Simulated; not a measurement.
A set of 12 reactions (ligand exchange), with CCSD(T)/CBS values in kJ/mol:

```csv
reaction,ΔE
`BNC(C)F` + `O[SiH2]F` → `BO[SiH2]F` + `CC(N)F`,7.0
`C[N](C)[Ge][F]` + `CNC` → `C[N](C)[Ge][N](C)C` + H–F,71.7
`[NH2][Mo](=[O])(=[O])[OH]` + H–F → `[O]=[Mo](=[O])([OH])[F]` + NH₃,-46.9
`OC[SiH2]O` + H–F → `OC[SiH2]F` + H₂O,-43.8
`[CH3][AlH][N]([SiH3])[SiH3]` + HCl → `[SiH3][N]([SiH3])[AlH][Cl]` + CH₄,-173.6
`CN(C)B(F)F` + CH₃SH → `CSB(F)F` + `CNC`,59.9
`BB(Cl)OC` + `N[SiH3]` → `BB(Cl)N[SiH3]` + CH₃OH,8.4
`[SiH3][SiH]1OC[SiH2]1` + `O[Si](O)(O)F` → `O[Si](O)(F)O[SiH3]` + `C1O[SiH2][SiH2]1`,-102.2
`O[Si]([SiH3])(S)Cl` + H₂S → `O[Si](S)(S)Cl` + SiH₄,-65.4
`OC(O)=NP` + CH₃SH → `CSP` + `N=C(O)O`,-23.2
`[NH2][Sn][OH]` + HCl → `[OH][Sn][Cl]` + NH₃,-95.5
`CC(Cl)[SiH2]N` + H₂Te → `N[SiH2][TeH]` + `CCCl`,-71.7
```

Isolated molecules relaxed with PBE0-D4/def2-TZVP; ΔE leaves out vibrations. CCSD(T)/CBS adds triple-zeta CCSD(T) − MP2 to the extrapolated MP2 energy (def2 sets, frozen cores). This one scheme is used for every species. Functionals use def2-TZVPP. B3LYP here is the variant with VWN-RPA as its local correlation; programs differ in this. Elements past krypton have def2 core potentials. For Ge, Mo, Sn, Te outer-core shells are correlated without core-valence functions, which leaves a few kJ/mol of doubt a bond. Scalar relativity is left out up to krypton. Each species was taken in one conformer, which may not be the lowest.

(1) Give the mean, mean absolute and largest difference (level minus CCSD(T)/CBS, kJ/mol) for: PBE-D4, r2SCAN-D4, ωB97M-V, B2PLYP, PBE, r2SCAN, B3LYP, HF/def2-TZVPP, MP2/def2-TZVPP, SCS-MP2/def2-TZVPP, HF/def2-QZVPP, MP2/def2-QZVPP, MP2/CBS(def2), CCSD/CBS(def2). (An estimate is asked.)

The largest T1 diagnostic in the set is 0.025, for `[O]=[Mo](=[O])([OH])[F]` (customary mark 0.02).

CCSD(T)/CBS is a level of theory with its own doubt, and the functionals carry their triple-zeta basis error, so these figures describe this set and don't rank the functionals.

## Answers

(1) The calculation gave: 
```json
{"level": "PBE-D4", "mean": "2.9", "mean absolute": "7.4", "largest": "28.7"}
{"level": "r2SCAN-D4", "mean": "-0.2", "mean absolute": "5.0", "largest": "-16.3"}
{"level": "ωB97M-V", "mean": "0.9", "mean absolute": "4.0", "largest": "15.5"}
{"level": "B2PLYP", "mean": "0.0", "mean absolute": "4.7", "largest": "19.1"}
{"level": "PBE", "mean": "3.1", "mean absolute": "9.4", "largest": "28.1"}
{"level": "r2SCAN", "mean": "-0.2", "mean absolute": "5.7", "largest": "18.0"}
{"level": "B3LYP", "mean": "1.0", "mean absolute": "6.7", "largest": "32.7"}
{"level": "HF/def2-TZVPP", "mean": "-3.3", "mean absolute": "13.9", "largest": "42.0"}
{"level": "MP2/def2-TZVPP", "mean": "-1.2", "mean absolute": "3.3", "largest": "-9.3"}
{"level": "SCS-MP2/def2-TZVPP", "mean": "-1.0", "mean absolute": "3.9", "largest": "-12.3"}
{"level": "HF/def2-QZVPP", "mean": "-3.7", "mean absolute": "14.8", "largest": "43.6"}
{"level": "MP2/def2-QZVPP", "mean": "-2.4", "mean absolute": "3.1", "largest": "-9.5"}
{"level": "MP2/CBS(def2)", "mean": "-3.1", "mean absolute": "3.7", "largest": "-9.9"}
{"level": "CCSD/CBS(def2)", "mean": "-0.2", "mean absolute": "1.9", "largest": "6.3"}
```

Wall times of runs on species here (2 to 19 atoms): PBE-D4/def2-TZVPP single point (42 runs), 0.2 to 9.5 s each on 2 to 4 threads, plus one NVIDIA H100 GPU for 3 of the runs; r2SCAN-D4/def2-TZVPP single point (42 runs), 0.45 to 9.5 s each on 2 to 4 threads, plus one NVIDIA H100 GPU for 3 of the runs; wB97M-V/def2-TZVPP single point (42 runs), 0.55 to 21 s each on 2 to 4 threads, plus one NVIDIA H100 GPU for 3 of the runs; CCSD(T)/def2-QZVPP single point (12 runs), 0.75 to 87 s each on 2 to 4 threads; PBE0-D4/def2-TZVP relaxation (42 runs), 0.6 s to 3.8 min each on 2 to 4 threads, plus one NVIDIA H100 GPU for 4 of the runs; PBE0-D4/def2-TZVP vibrational analysis (37 runs), 0.8 s to 3.5 min each on 2 to 4 threads, plus one NVIDIA H100 GPU for 2 of the runs. They ran on various AMD EPYC, Arm Neoverse and Intel Xeon processors (where recorded). Some hosts and some GPUs were shared, so the times are rough. The program was a development build.
